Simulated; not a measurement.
Reactions of H$_{5}$InOSeSi (`[SiH3][O][InH][SeH]`).

Calculated with an electronic-structure code (gas phase, PBE0-D4/def2-TZVP geometries, no zero-point term in ΔE). CCSD(T)/CBS adds triple-zeta CCSD(T) − MP2 to the extrapolated MP2 energy (def2 sets, frozen cores). This one scheme is used for every species, atoms too. For atomizations the MP2-based limit and the directly extrapolated one differ by several kJ/mol either way, and by 10 to 25 for some Ge, Se and Sn compounds, so smaller differences from it don't rank the levels. Functionals use def2-TZVPP. Open shells (•) are unrestricted, without spin–orbit coupling. Spin–orbit coupling would lower the free atoms: a little for O, Si; clearly for Se; strongly for In. def2 core potentials past Kr. For In, Se, Zr outer-core shells are correlated without core-valence functions, so the limit isn't a true one: a few kJ/mol of doubt a bond, and 10 to 20 or more in all where bonds break to atoms. Scalar relativity is left out up to krypton. Each species was taken in one conformer, which may not be the lowest.

| reaction | CCSD/CBS(def2) (kJ/mol) | B2PLYP (kJ/mol) |
| --- | --- | --- |
| `[SiH3][O][InH][SeH]` → 5 H• + In• + O• + Se• + Si• | 2568 | 2528 |
| `[SiH3][O][InH][SeH]` + `[CH3][In]([Cl])[Cl]` → `[CH3][InH][O][SiH3]` + `[Cl][In]([Cl])[SeH]` | 17 | 16 |
| `[SiH3][O][InH][SeH]` + `CC[SiH3]` → `CC[SiH2][SeH]` + `[SiH3][O][InH2]` | 52 | 52 |
| `[SiH3][O][InH][SeH]` + CH₄ → `[CH3][InH][SeH]` + silanol | 79 | 79 |
| `[SiH3][O][InH][SeH]` → `[SiH3][O][InH]`• + `[SeH]`• | 307 | 285 |
| `[SiH3][O][InH][SeH]` + silanol → `[SiH3][O][InH][O][SiH3]` + H₂Se | 63 | 65 |
| `[SiH3][O][InH][SeH]` + SiH₄ → `[SiH3][InH][SeH]` + silanol | 25 | 25 |
| `[SiH3][O][InH][SeH]` + `[CH3][Zr]([OH])([OH])[F]` → `[OH][Zr]([OH])([F])[SeH]` + `[CH3][InH][O][SiH3]` | -13 | -20 |
| `[SiH3][O][InH][SeH]` + `C[CH2][Al]([CH3])[OH]` → `C[CH2][InH][O][SiH3]` + `[CH3][Al]([OH])[SeH]` | -3 | 0 |
| `[SiH3][O][InH][SeH]` + ethane → `C[CH2][InH][O][SiH3]` + H₂Se | 140 | 143 |

(1) Give the CCSD(T)/CBS values in the same order. (Best estimate.)

Largest T1 diagnostic: 0.019, for `[SiH3][O][InH]`•.

## Answers

(1) The program gave: 2608, 17, 52, 80, 317, 63, 27, -16, -3, 139 kJ/mol.

Wall-clock times of runs on species here (2 to 14 atoms): PBE0-D4/def2-TZVPP single point (22 runs), 0.25 to 9 s each on 2 to 4 threads, plus one NVIDIA H100 GPU for one of the runs; PBE0-D4/def2-TZVP vibrational analysis (21 runs), 1.7 s to 8 min each on 2 to 4 threads, plus one NVIDIA H100 GPU for 3 of the runs. They ran on various AMD EPYC, Arm Neoverse and Intel Xeon processors (where recorded). Some hosts and some GPUs were shared, so the times are rough. The program was a development build.
